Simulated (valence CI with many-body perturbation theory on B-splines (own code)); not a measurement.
Results of a calculation; reference values are marked as such.
# Ts112+: what each term of the Hamiltonian does

Level of theory: configuration interaction combined with many-body perturbation theory (CI+MBPT): three valence electrons over a frozen Dirac-Fock core [He], a basis of 11 s, 11 p, 9 d, 7 f, 5 g, 2 h, 1 i functions for each j, with the one-electron correlation potential Σ1, the two-electron term Σ2, the three-electron term Σ3, Breit, model QED; selected CI, second order for the rest (own B-spline code, finite nucleus).

The last digits are not significant, and no measured levels were compared; by estimate large intervals hold to a few tenths of a per cent, small ones and those within an open d or f shell to about a per cent. The start configuration was taken from a lighter ion of the sequence.

Each rung adds one term. CI alone is the Dirac-Coulomb CI over the frozen core; QED comes last and gives the full result, which names the levels. Energies are above (2s^2 2p1/2) J=1/2 on the same rung, in Ry.

Levels are named by their leading jj configuration (3d3/2^4 stands for four electrons in 3d with j = 3/2), which in mixed levels can hold well under half, so a name can repeat and another be missing. Letters in brackets count levels of one name in rising energy.

| Level | CI alone | Σ1 | Σ2 | Σ3 | Breit | QED | Full |
| --- | --- | --- | --- | --- | --- | --- | --- |
| (2s 2p1/2^2) J=1/2 | 28.3 | -0.10 | -0.07 | -0.01 | +10.03 | -6.78 | 31.4 |
| (2s^2 2p3/2) J=3/2 | 1098.6 | +0.10 | -0.01 | -0.02 | -12.05 | -1.19 | 1085.4 |
| (2s 2p1/2 2p3/2) J=3/2 [a] | 1112.6 | +0.01 | -0.03 | -0.01 | -4.09 | -7.75 | 1100.7 |
| (2s 2p1/2 2p3/2) J=5/2 | 1118.9 | +0.01 | -0.04 | -0.02 | -8.35 | -7.74 | 1102.7 |
| (2s 2p1/2 2p3/2) J=3/2 [b] | 1128.6 | +0.01 | -0.05 | -0.02 | -5.60 | -7.75 | 1115.2 |
| (2s 2p1/2 2p3/2) J=1/2 | 1127.8 | +0.01 | -0.06 | -0.02 | -4.19 | -7.75 | 1115.8 |
| (2p1/2^2 2p3/2) J=3/2 | 1156.2 | -0.08 | -0.12 | -0.02 | +4.95 | -14.29 | 1146.6 |
| (2s 2p3/2^2) J=5/2 | 2217.3 | +0.11 | -0.03 | -0.02 | -18.55 | -8.72 | 2190.1 |
| (2s 2p3/2^2) J=1/2 | 2230.0 | +0.11 | -0.04 | -0.02 | -14.79 | -8.73 | 2206.5 |
| (2s 2p3/2^2) J=3/2 | 2232.0 | +0.11 | -0.05 | -0.02 | -16.47 | -8.73 | 2206.8 |
| (2p1/2 2p3/2^2) J=3/2 | 2247.8 | +0.01 | -0.07 | -0.02 | -8.88 | -15.56 | 2223.3 |
| (2p1/2 2p3/2^2) J=5/2 | 2251.4 | +0.01 | -0.07 | -0.02 | -12.00 | -15.56 | 2223.8 |
| (2p1/2 2p3/2^2) J=1/2 | 2256.8 | +0.01 | -0.07 | -0.02 | -7.83 | -15.57 | 2233.4 |
| (2s^2 3s) J=1/2 | 2631.9 | +0.11 | -0.01 | -0.02 | -12.94 | -0.49 | 2618.6 |
| (2s^2 3p1/2) J=1/2 | 2640.0 | +0.07 | -0.01 | -0.02 | -10.24 | -2.88 | 2626.9 |
| (2s 2p1/2 3s) J=1/2 [a] | 2644.9 | +0.03 | -0.02 | -0.02 | -5.39 | -6.82 | 2632.7 |
| (2s 2p1/2 3s) J=3/2 | 2649.2 | +0.02 | -0.04 | -0.02 | -7.93 | -6.89 | 2634.4 |
| (2s 2p1/2 3p1/2) J=1/2 [a] | 2650.5 | 0.00 | -0.02 | -0.02 | -2.78 | -8.99 | 2638.7 |
| (2s 2p1/2 3p1/2) J=3/2 | 2655.4 | 0.00 | -0.03 | -0.02 | -6.22 | -8.97 | 2640.1 |
| (2s 2p1/2 3s) J=1/2 [b] | 2655.2 | +0.02 | -0.02 | -0.02 | -6.56 | -6.70 | 2642.0 |
| (2s 2p1/2 3p1/2) J=1/2 [b] | 2663.9 | 0.00 | -0.06 | -0.02 | -3.58 | -8.92 | 2651.3 |
| (2p1/2^2 3s) J=1/2 | 2680.0 | -0.07 | -0.10 | -0.02 | +4.33 | -13.34 | 2670.8 |
| (2p1/2^2 3p1/2) J=1/2 | 2684.6 | -0.09 | -0.11 | -0.02 | +6.43 | -15.36 | 2675.4 |
| (2s^2 3p3/2) J=3/2 | 2964.7 | +0.11 | -0.01 | -0.02 | -14.12 | -2.60 | 2948.1 |
| (2s^2 3d3/2) J=3/2 | 2972.4 | +0.11 | -0.01 | -0.02 | -14.60 | -3.13 | 2954.8 |
| (2s 2p1/2 3p3/2) J=3/2 [a] | 2976.8 | +0.02 | -0.02 | -0.02 | -5.85 | -9.05 | 2961.9 |
| (2s 2p1/2 3p3/2) J=5/2 | 2982.0 | +0.02 | -0.04 | -0.02 | -9.10 | -9.05 | 2963.8 |
| (2s 2p1/2 3p3/2) J=3/2 [b] | 2982.6 | +0.02 | -0.04 | -0.02 | -8.44 | -8.98 | 2965.1 |
| (2s 2p1/2 3p3/2) J=1/2 | 2982.7 | +0.02 | -0.04 | -0.02 | -8.06 | -9.05 | 2965.5 |
| (2s 2p1/2 3d3/2) J=3/2 [a] | 2983.1 | +0.03 | -0.02 | -0.02 | -5.88 | -9.49 | 2967.7 |
| (2s 2p1/2 3d3/2) J=5/2 | 2988.3 | +0.03 | -0.03 | -0.02 | -9.11 | -9.48 | 2969.7 |

The middle columns are the shifts that each term adds.

**Question.** How does the ionisation energy move along the ladder, and which term matters most?

**Answer.** CI alone 61004, + Σ1 61005, + Σ2 61005, + Σ3 61005, + Breit 60800, + QED 60758 eV. The largest step is Breit, -204 eV.

Timing: the run behind this needed 2.1 min of wall time on one thread of Arm Neoverse V1. The host was shared with other jobs, which can slow a run.
